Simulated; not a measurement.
```yaml
crystal:
  periodic: [false, false, false]
  atoms:
    - {symbol: Ga, position_ang: [-0.364129, -0.538024, -1.621997]}
    - {symbol: N, position_ang: [-0.329696, -0.542348, 0.591215]}
    - {symbol: C, position_ang: [0.310256, 0.450295, 1.511780]}
    - {symbol: C, position_ang: [0.023412, 0.055307, 2.971212]}
    - {symbol: C, position_ang: [1.820757, 0.440185, 1.246062]}
    - {symbol: C, position_ang: [-0.282307, 1.831841, 1.207851]}
    - {symbol: H, position_ang: [-1.336302, -0.602418, 0.808549]}
    - {symbol: H, position_ang: [0.039362, -1.482781, 0.799149]}
    - {symbol: H, position_ang: [-1.067679, 0.042431, 3.175937]}
    - {symbol: H, position_ang: [0.488399, 0.773884, 3.675760]}
    - {symbol: H, position_ang: [0.430435, -0.951664, 3.200931]}
    - {symbol: H, position_ang: [2.254033, -0.565606, 1.427223]}
    - {symbol: H, position_ang: [2.043558, 0.723157, 0.200271]}
    - {symbol: H, position_ang: [2.331237, 1.153535, 1.922183]}
    - {symbol: H, position_ang: [-0.074141, 2.133650, 0.164074]}
    - {symbol: H, position_ang: [-1.382949, 1.837560, 1.349704]}
    - {symbol: H, position_ang: [0.150405, 2.590799, 1.888575]}
    - {symbol: C, position_ang: [1.568470, -0.599514, -2.153450]}
    - {symbol: H, position_ang: [2.155624, -1.325410, -1.552518]}
    - {symbol: H, position_ang: [2.073549, 0.386824, -2.089988]}
    - {symbol: H, position_ang: [1.639595, -0.929551, -3.212026]}
    - {symbol: C, position_ang: [-1.440357, 1.095421, -2.067191]}
    - {symbol: H, position_ang: [-1.842517, 0.993665, -3.097896]}
    - {symbol: H, position_ang: [-0.847713, 2.033379, -2.043133]}
    - {symbol: H, position_ang: [-2.315103, 1.227680, -1.395748]}
    - {symbol: C, position_ang: [-1.357823, -2.288603, -1.698876]}
    - {symbol: H, position_ang: [-2.348239, -2.247346, -1.195846]}
    - {symbol: H, position_ang: [-0.785776, -3.132009, -1.255006]}
    - {symbol: H, position_ang: [-1.554351, -2.564312, -2.756810]}
basis:
  gaussian: {orbitals: 6-31G}
total_charge: 1
magnetization: {spin_polarized: true, initial_magnetization: 1}
hamiltonian: {xc: {name: BLYP}, dispersion: d3bjatm}
scf: {omitted_lower_state_checks: [starts]}
output: {forces: true}
```

```sh
$ dft run in.yaml --threads 4 --pin off --events-out ev --progress --plain --max-ram 6963MiB
```

It prints (some lines left out):

```
Functional definition: BLYP
  name "BLYP"
  cite "Becke, Phys. Rev. A 38, 3098 (1988) doi:10.1103/PhysRevA.38.3098"
  cite "Lee, Yang & Parr, Phys. Rev. B 37, 785 (1988) doi:10.1103/PhysRevB.37.785"
  parameter beta = 0.0042
  parameter a = 0.04918
  parameter b = 0.132
  parameter c = 0.2533
  parameter d = 0.349
  exchange = b88_x(beta = beta)
  correlation = lyp_c(a = a, b = b, c = c, d = d)
these checks for a lower state are left out or cut short: starts
1911 factors; integrals over basis functions are off by at most 2.1e-4 eV
mean field evaluation 1: about -61392.0555 eV, gradient 9.2e1 eV
mean field evaluation 2: about -61315.0153 eV, gradient 1.4e2 eV
mean field evaluation 4: about -61429.8325 eV, gradient 1.8e1 eV
mean field evaluation 8: about -61431.0078 eV, gradient 9.1e0 eV
mean field evaluation 16: about -61431.6298 eV, gradient 2.3e-1 eV
mean field -61431.63536845 eV, -2257.5709599326 hartree, gradient 1.6e-5 eV, S^2 0.752045; 0 other end points of the search recorded, 0 dependent functions left out
the calculation of the forces begins
reference -61431.63581745 eV, -2257.5709764329 hartree; 50, 49 occupied and 91, 92 virtual orbitals, 1911 factors
Total energy: -61433.17851273 eV, -2257.6276694389 hartree
Atom 0 at    -0.364129    -0.538024    -1.621997 Å, force     1.181158    -1.037655     1.401863 eV/Å
Atom 1 at    -0.329696    -0.542348     0.591215 Å, force    -0.526081    -1.034856    -0.818939 eV/Å
Atom 2 at     0.310256     0.450295     1.511780 Å, force     0.605152     0.831142     0.242437 eV/Å
Atom 3 at     0.023412     0.055307     2.971212 Å, force    -0.255431    -0.361831     0.564944 eV/Å
Atom 4 at     1.820757     0.440185     1.246062 Å, force     0.565016    -0.082406    -0.106213 eV/Å
Atom 5 at    -0.282307     1.831841     1.207851 Å, force    -0.310706     0.481439    -0.142908 eV/Å
Atom 6 at    -1.336302    -0.602418     0.808549 Å, force    -0.208018     0.072377    -0.004158 eV/Å
Atom 7 at     0.039362    -1.482781     0.799149 Å, force     0.162941    -0.124000     0.021935 eV/Å
Atom 8 at    -1.067679     0.042431     3.175937 Å, force     0.182360     0.012557    -0.010057 eV/Å
Atom 9 at     0.488399     0.773884     3.675760 Å, force    -0.079751    -0.125158    -0.223465 eV/Å
Atom 10 at     0.430435    -0.951664     3.200931 Å, force    -0.060141     0.179944    -0.017575 eV/Å
Atom 11 at     2.254033    -0.565606     1.427223 Å, force    -0.048037     0.168241     0.001794 eV/Å
Atom 12 at     2.043558     0.723157     0.200271 Å, force     0.000040     0.025529     0.211001 eV/Å
Atom 13 at     2.331237     1.153535     1.922183 Å, force    -0.099658    -0.153868    -0.173048 eV/Å
Atom 14 at    -0.074141     2.133650     0.164074 Å, force     0.055117     0.043271     0.213623 eV/Å
Atom 15 at    -1.382949     1.837560     1.349704 Å, force     0.156989     0.026785     0.033078 eV/Å
Atom 16 at     0.150405     2.590799     1.888575 Å, force    -0.103061    -0.153806    -0.188726 eV/Å
Atom 17 at     1.568470    -0.599514    -2.153450 Å, force     0.894012     0.724190    -0.522469 eV/Å
Atom 18 at     2.155624    -1.325410    -1.552518 Å, force    -0.481068     0.132581     0.269891 eV/Å
Atom 19 at     2.073549     0.386824    -2.089988 Å, force    -0.085485    -0.284930    -0.020339 eV/Å
Atom 20 at     1.639595    -0.929551    -3.212026 Å, force    -0.366025     0.134759     0.077157 eV/Å
Atom 21 at    -1.440357     1.095421    -2.067191 Å, force    -1.453589     1.773118    -1.251142 eV/Å
Atom 22 at    -1.842517     0.993665    -3.097896 Å, force     0.263537    -0.308790     0.185247 eV/Å
Atom 23 at    -0.847713     2.033379    -2.043133 Å, force     0.407644    -0.586218     0.169779 eV/Å
Atom 24 at    -2.315103     1.227680    -1.395748 Å, force     0.392177    -0.593307     0.210183 eV/Å
Atom 25 at    -1.357823    -2.288603    -1.698876 Å, force    -1.493398    -0.685459    -0.245274 eV/Å
Atom 26 at    -2.348239    -2.247346    -1.195846 Å, force     0.258327     0.027697    -0.115927 eV/Å
Atom 27 at    -0.785776    -3.132009    -1.255006 Å, force     0.340897     0.540672     0.161125 eV/Å
Atom 28 at    -1.554351    -2.564312    -2.756810 Å, force     0.105083     0.357983     0.076184 eV/Å
Dipole moment:    -0.272687    -0.092615     0.039442 e Å
Checks for a lower state left out: starts
```

It took 8 s on 4 threads of Arm Neoverse V2 on a shared host.

The 6-31G sets use Cartesian d functions.

The dipole of an ion depends on the origin.
